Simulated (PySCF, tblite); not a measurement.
Isomers of C6H10N2SSi. Computed with GFN2-xTB (tblite): harmonic, unscaled wavenumbers at the GFN2-xTB geometry, gas phase. Errors from tens to a few hundred cm⁻¹ against measured bands are possible. Modes of hydrogen on silicon can be 10 to 20 % off. One conformer each.

Electronic energies: PBE0/pcSseg-1 single points on the GFN2-xTB geometries (PySCF, gas phase).

| SMILES | electronic energy, lowest = 0 (kJ/mol) |
| --- | --- |
| C=Cc1cc(S[SiH2]C)n[nH]1 | 76.0 |
| NCc1cccnc1S[SiH3] | 37.7 |
| Cc1ccc(N)c(S[SiH3])n1 | 0.0 |
| C=CCc1cc(S[SiH3])n[nH]1 | 128.7 |
| C=Cc1cc(SC[SiH3])n[nH]1 | 184.0 |
| C=Cc1cc(S[SiH3])nn1C | 127.9 |

Q: How do GFN2-xTB zero-point energies change the relative energies?

A: 
```csv
SMILES,ZPE (kJ/mol),of it from modes above 1550 cm⁻¹,electronic (kJ/mol),"with ZPE, lowest = 0 (kJ/mol)",lowest mode (cm⁻¹),rings
Cc1ccc(N)c(S[SiH3])n1,382.8,192.1,0.0,0.0,18i,1
NCc1cccnc1S[SiH3],385.7,199.3,37.7,40.5,47,1
C=Cc1cc(S[SiH2]C)n[nH]1,384.1,187.8,76.0,77.2,38,1
C=Cc1cc(S[SiH3])nn1C,380.6,180.4,127.9,125.6,45,1
C=CCc1cc(S[SiH3])n[nH]1,382.0,192.2,128.7,127.9,19,1
C=Cc1cc(SC[SiH3])n[nH]1,376.3,182.5,184.0,177.4,39,1
```

The zero-point energies span 9.4 kJ/mol, from `C=Cc1cc(SC[SiH3])n[nH]1` to `NCc1cccnc1S[SiH3]`. Slightly imaginary modes are left out of the zero-point energy: `Cc1ccc(N)c(S[SiH3])n1` 18.3i cm⁻¹. The order is unchanged.

Q: And how do the electronic energies of GFN2-xTB itself compare?

A: `Cc1ccc(N)c(S[SiH3])n1` 0.0; `NCc1cccnc1S[SiH3]` 63.3; `C=Cc1cc(S[SiH2]C)n[nH]1` 151.5; `C=Cc1cc(S[SiH3])nn1C` 100.6; `C=CCc1cc(S[SiH3])n[nH]1` 135.1; `C=Cc1cc(SC[SiH3])n[nH]1` 240.0 kJ/mol, lowest = 0. Against the energies above, taken from the same isomer `Cc1ccc(N)c(S[SiH3])n1`, the largest difference is 75.5 kJ/mol.

Q: What do entropy and thermal enthalpy add at 298.15 K and 1 bar (rigid rotor, harmonic oscillator, one conformer each)?

A: 
| SMILES | point group | symmetry number | S (J/(mol K)) | H − H(0) (kJ/mol) | ZPE + H − H(0) − TS (kJ/mol) |
| --- | --- | --- | --- | --- | --- |
| NCc1cccnc1S[SiH3] | C1 | 1 | 434.6 | 31.59 | 287.7 |
| C=Cc1cc(S[SiH3])nn1C | Cs | 1 | 450.5 | 33.58 | 279.8 |
| C=Cc1cc(SC[SiH3])n[nH]1 | C1 | 1 | 460.0 | 33.99 | 273.1 |

Not tabulated: `Cc1ccc(N)c(S[SiH3])n1` (lowest mode only 18i cm⁻¹); `C=Cc1cc(S[SiH2]C)n[nH]1` (point group not settled); `C=CCc1cc(S[SiH3])n[nH]1` (lowest mode only 19 cm⁻¹).

Wall time of the runs with 20 atoms in the input: PBE0/pcSseg-1 NMR shielding in PySCF (6 runs), 89 s to 2.2 min each. They ran on one thread of Arm Neoverse N1 or Intel Xeon at 2.5 GHz. Each time covers all that its run computed. The hosts were shared with other jobs.
